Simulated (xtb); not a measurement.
H4O4P (SMILES OP(O)(O)=[OH+]), charge +1, singlet, geometry from GFN2-xTB; xtb with GFN2-xTB.

This input is right and runs as meant.

xtb was given this input:
```
$ xtb mol.xyz --gfn 2 --chrg 1 --uhf 0 --json

# file mol.xyz
9

O     -0.96192897    -0.86978286    -0.83856443
P      0.00000000    -0.00000000    -0.00000000
O      0.78962283    -0.78137868     1.07282944
O      1.03353984     0.60499053    -0.97509063
O     -0.86123370     1.04617101     0.74082562
H     -0.61143538    -1.45014776    -1.51920789
H      0.34859854    -1.06854415     1.87655717
H      1.83022487     1.01777803    -0.63180629
H     -1.56738803     1.50091388     0.27445701
```

It converges to -20.53220 Eh.

Edit:
```diff
-$ xtb mol.xyz --gfn 2 --chrg 1 --uhf 0 --json
+$ xtb mol.xyz --gfn 2 --chrg 1 --uhf 0 --charge=0 --json
```

Predict the outcome of the edited job.

An option is misspelt. The program ignores the option; the run is otherwise unchanged.

Edit:
```diff
 # file mol.xyz
-9
+10
+H     0.34859854   -1.06854415    1.87655717
```

Predict the outcome of the edited job.

The line of atom 7 was pasted twice. The program stops before any SCF cycle: `-1- Found *very* short distance of  0.000E+00 for H7-H8`.

Edit:
```diff
-$ xtb mol.xyz --gfn 2 --chrg 1 --uhf 0 --json
+$ xtb mol.xyz --gfn 3 --chrg 1 --uhf 0 --json
```

What does the program do after this edit?

--gfn 3 names no method. The program accepts it and gives the same energy as the correct input, -20.53220 Eh, so here the slip does no harm.

Edit:
```diff
-$ xtb mol.xyz --gfn 2 --chrg 1 --uhf 0 --json
+$ xtb mol.xyz --gfn 2 --chrg 1 --uhf 0 --alpb tfh --json
```

Predict the outcome of the edited job.

The solvent name is misspelt. The program stops before any SCF cycle: `-1- solv_model_loadInternalParam: solvent: 'tfh' is not parametrized`.
